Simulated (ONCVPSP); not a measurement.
**Ac ONCV: all-electron and pseudo phase curves**

ONCVPSP 4.0.1 input, shortened (lines: element, Z, core and valence counts, functional; n l f; lmax; l rc ep ncon nbas qcut; lloc lpopt rc5 dvloc0; l nproj debl; icmod fcfact rcfact), PBEsol, scalar-relativistic:

```
  Ac 89.00   13    4  -116133      upf
    1    0    2.00
    2    0    2.00
    2    1    6.00
    3    0    2.00
    3    1    6.00
    3    2   10.00
    4    0    2.00
    4    1    6.00
    4    2   10.00
    4    3   14.00
    5    0    2.00
    5    1    6.00
    5    2   10.00
    6    0    2.00
    6    1    6.00
    6    2    1.00
    7    0    2.00
    3
    0    2.35    0.00    4    9    5.30
    1    2.55    0.00    3    6    5.70
    2    4.00    0.00    3    8    3.90
    3    3.90    0.36    3    8    2.50
    4    2    2.15    0.00
    0    2    3.90
    1    3    3.70
    2    1    2.40
    3    2    3.60
    0    0.00    0.00
```

In the f channel the program set the typed energies aside and used 0.000, 3.600 Ha.

The phase is arctan(r·R′/R) of the radial function R(r), unwrapped; energies in Ha, scanned from -3 to 5 Ha. A pole is an energy at which the radial function vanishes at the test radius. The pseudo phase is shifted by a multiple of π to meet the all-electron one at the reference energy, and phase errors are pseudo minus all-electron; the curves can meet again beyond the range given. Levels narrower than the energy grid can be missing from the lists of poles. Where the grid stepped over a known ghost or core level, its pole and its step of π were put in at the level’s energy.

```json
{"channel": "s", "radius (bohr)": "2.38", "reference energy (Ha)": "-0.15", "poles, all-electron": "-1.16, 3.91", "poles, pseudo": "-1.16, 3.76", "unbroken range about the reference energy with phases within 0.05 rad": "below 5.0", "phase error 1 Ha above the reference energy (rad)": "-0.004"}
{"channel": "p", "radius (bohr)": "2.59", "reference energy (Ha)": "-0.74", "poles, all-electron": "-0.29, 4.03", "poles, pseudo": "-0.29, 4.03", "unbroken range about the reference energy with phases within 0.05 rad": "the whole range", "phase error 1 Ha above the reference energy (rad)": "-0.000"}
{"channel": "d", "radius (bohr)": "4.06", "reference energy (Ha)": "-0.08", "poles, all-electron": "-2.94, 0.10, 1.59, 3.95", "poles, pseudo": "0.10, 1.44, 3.24", "unbroken range about the reference energy with phases within 0.05 rad": "-2.9 to 0.5", "phase error 1 Ha above the reference energy (rad)": "-0.049"}
{"channel": "f", "radius (bohr)": "3.96", "reference energy (Ha)": "0.00", "poles, all-electron": "0.04, 1.13, 2.97", "poles, pseudo": "0.11, 3.13, 4.57", "unbroken range about the reference energy with phases within 0.05 rad": "0.0 to 0.0", "phase error 1 Ha above the reference energy (rad)": "+2.972"}
```

Phases in the s channel:

```json
{"E (Ha)": "-2.98", "all-electron": "1.265", "pseudo": "1.265"}
{"E (Ha)": "-2.76", "all-electron": "1.226", "pseudo": "1.226"}
{"E (Ha)": "-2.54", "all-electron": "1.167", "pseudo": "1.167"}
{"E (Ha)": "-2.32", "all-electron": "1.064", "pseudo": "1.064"}
{"E (Ha)": "-2.10", "all-electron": "0.836", "pseudo": "0.836"}
{"E (Ha)": "-1.88", "all-electron": "0.122", "pseudo": "0.122"}
{"E (Ha)": "-1.66", "all-electron": "-0.989", "pseudo": "-0.989"}
{"E (Ha)": "-1.44", "all-electron": "-1.386", "pseudo": "-1.386"}
{"E (Ha)": "-1.22", "all-electron": "-1.542", "pseudo": "-1.542"}
{"E (Ha)": "-1.00", "all-electron": "-1.631", "pseudo": "-1.631"}
{"E (Ha)": "-0.78", "all-electron": "-1.696", "pseudo": "-1.696"}
{"E (Ha)": "-0.56", "all-electron": "-1.754", "pseudo": "-1.754"}
{"E (Ha)": "-0.34", "all-electron": "-1.814", "pseudo": "-1.814"}
{"E (Ha)": "-0.12", "all-electron": "-1.884", "pseudo": "-1.884"}
{"E (Ha)": "0.10", "all-electron": "-1.978", "pseudo": "-1.978"}
{"E (Ha)": "0.32", "all-electron": "-2.121", "pseudo": "-2.121"}
{"E (Ha)": "0.54", "all-electron": "-2.366", "pseudo": "-2.367"}
{"E (Ha)": "0.76", "all-electron": "-2.818", "pseudo": "-2.821"}
{"E (Ha)": "0.98", "all-electron": "-3.458", "pseudo": "-3.464"}
{"E (Ha)": "1.20", "all-electron": "-3.942", "pseudo": "-3.947"}
{"E (Ha)": "1.42", "all-electron": "-4.204", "pseudo": "-4.208"}
{"E (Ha)": "1.64", "all-electron": "-4.350", "pseudo": "-4.354"}
{"E (Ha)": "1.86", "all-electron": "-4.442", "pseudo": "-4.446"}
{"E (Ha)": "2.08", "all-electron": "-4.504", "pseudo": "-4.508"}
{"E (Ha)": "2.30", "all-electron": "-4.550", "pseudo": "-4.554"}
{"E (Ha)": "2.52", "all-electron": "-4.585", "pseudo": "-4.590"}
{"E (Ha)": "2.74", "all-electron": "-4.614", "pseudo": "-4.618"}
{"E (Ha)": "2.96", "all-electron": "-4.637", "pseudo": "-4.643"}
{"E (Ha)": "3.18", "all-electron": "-4.658", "pseudo": "-4.664"}
{"E (Ha)": "3.40", "all-electron": "-4.676", "pseudo": "-4.683"}
{"E (Ha)": "3.62", "all-electron": "-4.692", "pseudo": "-4.701"}
{"E (Ha)": "3.84", "all-electron": "-4.708", "pseudo": "-4.718"}
{"E (Ha)": "4.06", "all-electron": "-4.723", "pseudo": "-4.736"}
{"E (Ha)": "4.28", "all-electron": "-4.737", "pseudo": "-4.755"}
{"E (Ha)": "4.50", "all-electron": "-4.752", "pseudo": "-4.775"}
{"E (Ha)": "4.72", "all-electron": "-4.767", "pseudo": "-4.799"}
{"E (Ha)": "4.94", "all-electron": "-4.783", "pseudo": "-4.830"}
```

Timing: the ONCVPSP run behind this took 4.7 s (wall time) on one thread (processor not recorded).
